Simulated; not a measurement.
The numbers below are computed, except where a source is named.
Species: No97+. Configuration: [He] 2s2 2p1.

Level of theory: Dirac Kohn-Sham, LB94 model potential, spin-unpolarised, spherical densities, finite nucleus; open shells fill j = l - 1/2 first; Fermi nuclear charge, rms radius 5.9 fm (estimated from 0.836 A^(1/3) + 0.57 fm) (a radial shooting solver on a logarithmic mesh with Libxc functionals).

Energy parts (eV):
kinetic: 695285.15
electron-nucleus: -1166418.52
Hartree: 12312.10
(The LB94 potential has no energy functional, so no total or exchange-correlation energy is given.)

Orbitals (lengths in bohr, moments of r in powers of bohr; r(max) is where P^2 peaks):
| orbital | occ. | eigenvalue (eV) | r(max) | <r^4> | <r^2> | small-component weight |
|---|---|---|---|---|---|---|
| 1s1/2 | 2 | -164167.2 | 0.006621 | 1.085e-07 | 0.0001912 | 1.64e-01 |
| 2s1/2 | 2 | -41662.11 | 0.04035 | 0.00001234 | 0.002620 | 4.14e-02 |
| 2p1/2 | 1 | -41285.92 | 0.02746 | 6.522e-06 | 0.001721 | 4.16e-02 |
| 2p3/2 | 0 | -34212.81 | 0.03742 | 0.00001456 | 0.002747 | 3.41e-02 |

The highest occupied level is 2p1/2 at -41286 eV. The electron density at the nucleus is 1.37e+07 e/bohr^3.

Run time: the run behind this took 0.07 s (wall time) on one thread (processor not recorded).
